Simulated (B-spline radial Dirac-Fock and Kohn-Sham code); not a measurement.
# Energy-loss ionisation edge N5 of Cf

System: atomic californium, [Rn] 5f10 7s2. Method: the first Born approximation with generalised oscillator strengths from a Dirac-Hartree-Slater potential (longitudinal and transverse terms; continuum final states only, so no white lines or fine structure). Computed with a radial atomic solver. The edge is taken at 930.0 eV (tabulated value).

Input file task.json (cfg lists n, l and occupation; rrms is the nuclear radius in fm):

```json
{"items": [{
  "Z": 98,
  "q": 0,
  "cfg": [[1, 0, 2], [2, 0, 2], [2, 1, 6], [3, 0, 2], [3, 1, 6], [3, 2, 10], [4, 0, 2], [4, 1, 6], [4, 2, 10], [4, 3, 14], [5, 0, 2], [5, 1, 6], [5, 2, 10], [5, 3, 10], [6, 0, 2], [6, 1, 6], [7, 0, 2]],
  "A": 251,
  "rrms": 5.8435,
  "do": "eels",
  "beams": [[60, 20], [60, 50], [80, 20], [80, 50], [100, 100], [120, 20], [120, 50], [200, 5], [200, 10], [200, 20], [200, 100], [300, 10], [300, 50], [300, 100]],
  "edges": {"N5": 930.0}
}]}
```

Run with: `python xray2_run.py task.json out`

Partial cross sections σ(β, Δ) in barn, integrated over a window Δ above the edge and up to the collection semi-angle β, for parallel illumination:

```
E₀ (kV)  β (mrad)  Δ = 25 eV  Δ = 50 eV  Δ = 100 eV  Δ = 200 eV  Δ = 300 eV
     60        20        127        310         670        1330        1860
     60        50        226        537        1190        2560        3740
     80        20        126        307         668        1340        1880
     80        50        203        482        1070        2330        3430
    100       100          ?          ?           ?           ?           ?
    120        20        120        293         640        1300        1850
    120        50        175        411         913        2010        2990
    200         5       44.0        109         233         445         613
    200        10       77.4        191         414         817        1150
    200        20        111        269         592        1230        1760
    200       100        157        364         807        1820        2750
    300        10       79.7        196         428         856        1210
    300        50        130        305         675        1500        2260
    300       100        134        313         694        1550        2340
```

Problem. Give the row for 100 kV and 100 mrad.

Solution. 220 b for 25 eV, 506 b for 50 eV, 1120 b for 100 eV, 2560 b for 200 eV, 3880 b for 300 eV.
